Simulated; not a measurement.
Basis-set extrapolation for `CO[SiH](F)N=C=O` (PBE0-D4/def2-TZVP geometry, frozen core). Multiplicity 1, RHF reference.

|  | def2-TZVPP | def2-QZVPP |
| --- | --- | --- |
| HF | -670.965429 | -670.992775 |
| MP2 correlation | -1.330516 | -1.436155 |
| CCSD(T) correlation | -1.401471 | not run |

Energies in hartree. Use E(X) = E(∞) + A·exp(−7.88·√X) for Hartree–Fock and E(X) = E(∞) + B·X^(−2.97) for correlation, with X = 3 and 4, and add CCSD(T) minus MP2 of the smaller set to the MP2 limit.

What is the CCSD(T) energy at the basis-set limit?

HF limit: -670.992775 + (-0.027346) × 0.13774 = -670.99654. MP2 limit: -1.436155 + (-0.105639) × 0.74074 = -1.51441. Higher-order term: -1.401471 − (-1.330516) = -0.07095. Total: -672.58190 hartree, 564.5 kJ/mol below CCSD(T)/def2-TZVPP.

Wall times of runs on this molecule (11 atoms): PBE0-D4/def2-QZVPP single point, 3.9 s; PBE0-D4/def2-TZVP relaxation, 76 s. They ran on one NVIDIA H100 GPU, with 2 threads of AMD EPYC 7R13. The hosts and some GPUs were shared, and the program was a development build.
